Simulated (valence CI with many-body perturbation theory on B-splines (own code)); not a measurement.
## Fr22+: key properties

Method: relativistic CI+MBPT: five valence electrons over a frozen Dirac-Fock core [Kr] 4d10 4f14, radial functions for each j: 9 s, 9 p, 8 d, 6 f, 3 g, 1 h, with the one-electron correlation potential Σ1 (screened to all orders), the two-electron term Σ2, the three-electron term Σ3, Breit, model QED; selected single and double excitations, second order for the rest (own B-spline code, finite nucleus).

No measured spectrum was set against this ion. As an estimate, levels hold to about 250 cm⁻¹ or 0.2 % of their energy and the worst to 1 %, as in measured heavy ions of charge 2 to 7; those with d or f electrons hold less well. The list stops below the first excitations out of the core.

Levels are named by their leading jj configuration (3d3/2^4 stands for four electrons in 3d with j = 3/2), which in mixed levels can hold well under half, so a name can repeat and another be missing.

Rates and lifetimes use the calculated energies. Strong lines usually hold to 10 to 20 %, long lifetimes can be off by a factor of two.

**Question.** What is the ground level?

**Answer.** (5s^2 5p1/2^2 5p3/2) J=3/2, composition 46 % 5s²5p³ ²P° + 27 % 5s²5p³ ⁴S° + 26 % 5s²5p³ ²D°, g = 1.372.

**Question.** What is the ionisation energy?

**Answer.** 599.75 eV; NIST lists 620 ± 30 eV (theoretical).

**Question.** How well does LS coupling describe the low levels?

**Answer.** Among the lowest 7 levels the leading LS term, summed over configurations, holds 64 % on average. For single configurations the figures are 61 % in LS and 92 % in jj coupling. Terms mix most in the J = 3/2 level at 704400 cm⁻¹, where the leading one holds 38 %.

**Question.** Among levels below 803640 cm⁻¹, which E1 lines absorb most strongly from the ground level?

**Answer.** to (5s 5p1/2^2 5p3/2^2) J=5/2 at 13.06 nm, f = 0.0358; to (5s^2 5p1/2^2 5d3/2) J=3/2 at 14.20 nm, f = 0.0189.

**Question.** Name the longest-lived excited levels whose lifetime is computed, and their main decay.

**Answer.** (5s^2 5p1/2 5p3/2^2) J=5/2 at 363270 cm⁻¹ lives 5.12 μs, mostly by M1 to (5s^2 5p1/2^2 5p3/2) J=3/2; (5s^2 5p1/2 5p3/2^2) J=1/2 at 393260 cm⁻¹ lives 1.80 μs, mostly by M1 to (5s^2 5p1/2^2 5p3/2) J=3/2; (5s^2 5p1/2 5p3/2^2) J=3/2 at 339600 cm⁻¹ lives 1.32 μs, mostly by M1 to (5s^2 5p1/2^2 5p3/2) J=3/2.

**Question.** Where does the other parity begin?

**Answer.** At (5s^2 5p1/2^2 5d3/2) J=3/2, 704400 cm⁻¹.

**Question.** What are the static dipole polarisabilities of the lowest levels?

**Answer.** (5s^2 5p1/2^2 5p3/2) J=3/2 0.247 (tensor 0.0091); (5s^2 5p1/2 5p3/2^2) J=3/2 0.279 (tensor 0.0016) bohr³, of which the core gives 0.0476.

The run behind this took 1.9 min on one thread of Arm Neoverse V2. The host was shared, so the time is rough.
